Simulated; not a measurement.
Geometry optimisation, DFT PBE, scalar-relativistic, plane waves, PAW.

Input file:

```yaml
crystal:
  lattice:
    - [7.1, 0.0, 0.0]
    - [-3.55, 6.14878, 0.0]
    - [0.0, 0.0, 15.15]
  atoms:
    - { symbol: Mo, position: [0.0, 0.0, 0.169967] }
    - { symbol: Te, position: [0.3333333, 0.1666667, 0.2739274] }
    - { symbol: Te, position: [0.3333333, 0.1666667, 0.0660066] }
    - { symbol: Mo, position: [0.0, 0.5, 0.169967] }
    - { symbol: Te, position: [0.3333333, 0.6666667, 0.2739274] }
    - { symbol: Te, position: [0.3333333, 0.6666667, 0.0660066] }
    - { symbol: Mo, position: [0.5, 0.0, 0.169967] }
    - { symbol: Te, position: [0.8333333, 0.1666667, 0.2739274] }
    - { symbol: Te, position: [0.8333333, 0.1666667, 0.0660066] }
    - { symbol: Mo, position: [0.5, 0.5, 0.169967] }
    - { symbol: Te, position: [0.8333333, 0.6666667, 0.2739274] }
    - { symbol: Te, position: [0.8333333, 0.6666667, 0.0660066] }
    - { symbol: Te, position: [0.5130749, -0.0046955, 0.4079208] }
basis:
  ecutwfc: 420.0
kpoints:
  mp_grid: { grid: [2, 2, 1] }
hamiltonian:
  xc: pbe
scf:
  occupations: { method: gaussian, width: 0.02 }
  lower_state_search: "off"
relax:
  f_tol: 0.03
  max_steps: 60
  adjacent_minimum: "off"
```

Run as:

```bash
$ dft run input.yaml --threads 2 --pin off --max-ram 5120MiB --backend cpu --events-out ev --progress --plain --runs-dir out
```

Question: Where does it end, and by what steps?

Answer: The run converged. Limits of this set-up: coarse k mesh, slab without dipole correction, a typed lattice constant that wasn't relaxed here. After 13 steps the energy has fallen by 5.580 eV; Te13 moved furthest, 1.94 Å. Parted: Te2–Te13 (2.96 → 4.32 Å), Te5–Te13 (2.87 → 4.32 Å).

| step | energy less start (eV) | largest force component (eV/Å) | accepted |
| --- | --- | --- | --- |
| 0 | 0.0000 | 4.333 | yes |
| 1 | -3.7042 | 2.563 | yes |
| 2 | -4.3163 | 1.315 | yes |
| 3 | -4.6188 | 0.704 | yes |
| 4 | -4.8146 | 0.878 | yes |
| 5 | -5.0363 | 0.785 | yes |
| 6 | -5.2339 | 0.593 | yes |
| 7 | -5.3731 | 0.428 | yes |
| 8 | -5.4686 | 0.279 | yes |
| 9 | -5.5168 | 0.562 | yes |
| 10 | -5.5602 | 0.216 | yes |
| 11 | -5.5777 | 0.062 | yes |
| 12 | -5.5796 | 0.036 | yes |
| 13 | -5.5801 | 0.006 | yes |

```xyz
13
Lattice="7.1000 0.0000 0.0000 -3.5500 6.1488 0.0000 0.0000 0.0000 15.1500" Properties=species:S:1:pos:R:3
Mo -0.069 -0.116 2.520
Te 1.647 0.941 4.367
Te 1.647 0.956 0.694
Mo -1.903 3.062 2.519
Te -0.131 4.019 4.368
Te -0.118 4.012 0.693
Mo 3.363 -0.116 2.520
Te 5.197 0.944 4.195
Te 5.197 0.943 0.766
Mo 1.646 2.994 2.537
Te 3.424 4.019 4.368
Te 3.411 4.012 0.693
Te 5.201 0.946 6.840
```

Whether the end is a true minimum wasn't checked by a vibrational analysis.

Time of the run: 87 s on 2 threads of Intel(R) Xeon(R) Platinum 8488C (Sapphire Rapids), with other jobs on the host, peak memory 1.3 GiB.
